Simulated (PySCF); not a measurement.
# What settings do to a single point of [Sm(Cp)]+

The sound run of [Sm(Cp)]+ (singlet in the valence; each metal's 4f electrons, 6 of them, lie in its core potential, out of spins and levels) uses PySCF 2.14.0, RKS PBE0, Sm lcecp-0-SVP with ECP52, C def2-SVP, H def2-SVP; non-relativistic Hamiltonian with scalar-relativistic core potentials where named; density fitting; no spin-orbit coupling, grid (50, 194), threshold 1e-8 Eh and 55 cycles, at the relaxed geometry:

```xyz
11

Sm    0.0000    0.0000   -0.6959
C     1.2070    0.0000    1.7380
C     0.3730    1.1479    1.7380
C    -0.9765    0.7094    1.7380
C    -0.9765   -0.7094    1.7380
C     0.3730   -1.1479    1.7380
H     2.2974    0.0000    1.8000
H     0.7099    2.1849    1.8000
H    -1.8586    1.3504    1.8000
H    -1.8586   -1.3504    1.8000
H     0.7099   -2.1849    1.8000
```

There Sm1 has a Mulliken charge of 1.09 e and the dipole about the centre of mass is 6.07 D. Each run below changes one thing and starts from free metal ions and neutral atoms unless it says otherwise; with 55 cycles, smearing, a level shift and second-order steps follow where DIIS fails, and their cycles count. Energy shifts count from the sound run. On f atoms grids over 110 angular points are at least (60, 302).

| change | outcome | cycles | energy shift (eV) | largest force component (eV/Å) | charge on Sm1 (e) | dipole about the centre of mass (D) |
| --- | --- | --- | --- | --- | --- | --- |
| cycle limit 3 | not converged | 3 | – | – | – | – |
| start from a density of up to 30 smeared cycles (not counted) | converged | 7 | 0.0000 | 0.01 | 1.09 | 6.07 |

**Question.** One further run converged with energy shift (eV) 0.0087, largest force component (eV/Å) 0.03, charge on Sm1 (e) 1.09, dipole about the centre of mass (D) 6.07. Which change was it?
A. grid (40, 110)
B. threshold 0.0001
C. charge changed by +4, spin kept, limit 80 cycles

**Answer.** A.

**Question.** And the other changes listed?

**Answer.** 
```csv
change,outcome,cycles,energy shift (eV),largest force component (eV/Å),charge on Sm1 (e),dipole about the centre of mass (D)
threshold 0.0001,converged,6,0.0000,0.00,1.09,6.07
"charge changed by +4, spin kept, limit 80 cycles",converged,9,–,10.26,1.83,19.12
```

Unsound on purpose, so not properties of the compound: charge changed by +4, spin kept, limit 80 cycles.

Forces carry noise of the integration grid, about 0.01 to 0.03 eV/Å.

An lcecp potential fixes the number of 4f electrons, so in runs with it no electron can move into or out of that shell.

Run times: 7 timed runs behind this (inputs of 11 atoms; 1 unconverged or failed) lasted 1.4 to 30 s of wall time each (median 5.4 s), on 2 threads of Arm Neoverse V2. The hosts were shared with other jobs.
